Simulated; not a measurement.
Reactions of `O[SiH](O)[SiH2]Cl`.

Calculated with an electronic-structure code (gas phase, PBE0-D4/def2-TZVP geometries, no zero-point term in ΔE). CBS: MP2 limit from def2 TZ/QZ plus the TZ coupled-cluster correction, frozen cores. This one scheme is used for every species. DFT in def2-TZVPP. For Ge outer-core shells are correlated without core-valence functions, which leaves a few kJ/mol of doubt a bond. Scalar relativity is left out up to krypton. Each species was taken in one conformer, which may not be the lowest.

```json
{"reaction": "`O[SiH](O)[SiH2]Cl` + `O[Si](O)(F)F` → `O[SiH](O)O[Si](O)(F)F` + `[SiH3]Cl`", "CCSD(T)/CBS(def2) (kcal/mol)": "-38.5"}
{"reaction": "`O[SiH](O)[SiH2]Cl` + `C=CN([SiH3])C=O` → `C=CN([SiH3])[SiH2]Cl` + `O=C[SiH](O)O`", "CCSD(T)/CBS(def2) (kcal/mol)": "-4.4"}
{"reaction": "`O[SiH](O)[SiH2]Cl` + `CC=N` → `C/C=N\\[SiH2]Cl` + `O[SiH2]O`", "CCSD(T)/CBS(def2) (kcal/mol)": "-15.1"}
{"reaction": "`O[SiH](O)[SiH2]Cl` + `N[SiH2][SiH3]` → `[SiH3][SiH2]N[SiH2]Cl` + `O[SiH2]O`", "CCSD(T)/CBS(def2) (kcal/mol)": "?"}
{"reaction": "`O[SiH](O)[SiH2]Cl` + `[NH2][GeH3]` → `O[SiH](O)[NH][GeH3]` + `[SiH3]Cl`", "CCSD(T)/CBS(def2) (kcal/mol)": "?"}
{"reaction": "`O[SiH](O)[SiH2]Cl` + `CN(C)[SiH3]` → `C[SiH](O)O` + `CN([SiH3])[SiH2]Cl`", "CCSD(T)/CBS(def2) (kcal/mol)": "-40.9"}
{"reaction": "`O[SiH](O)[SiH2]Cl` + `[OH][GeH2][OH]` → `[OH][GeH2][O][SiH](O)O` + `[SiH3]Cl`", "CCSD(T)/CBS(def2) (kcal/mol)": "-39.1"}
```

(1) Fill in the missing values. (Estimate.)

Largest T1 diagnostic: 0.015, for `C=CN([SiH3])C=O`.

Results:

(1) The program gave: `O[SiH](O)[SiH2]Cl` + `N[SiH2][SiH3]` → `[SiH3][SiH2]N[SiH2]Cl` + `O[SiH2]O`: -21.9 kcal/mol; `O[SiH](O)[SiH2]Cl` + `[NH2][GeH3]` → `O[SiH](O)[NH][GeH3]` + `[SiH3]Cl`: -24.4 kcal/mol.

Wall times of runs on species here (5 to 14 atoms): PBE0-D4/def2-TZVPP single point (19 runs), 0.8 to 8 s each on 2 to 4 threads, plus one NVIDIA H100 GPU for 4 of the runs; PBE0-D4/def2-TZVP vibrational analysis (11 runs), 13 s to 6.3 min each on 2 to 4 threads. They ran on various AMD EPYC, Arm Neoverse and Intel Xeon processors (where recorded). Some hosts and some GPUs were shared with other jobs. The program was a development build.
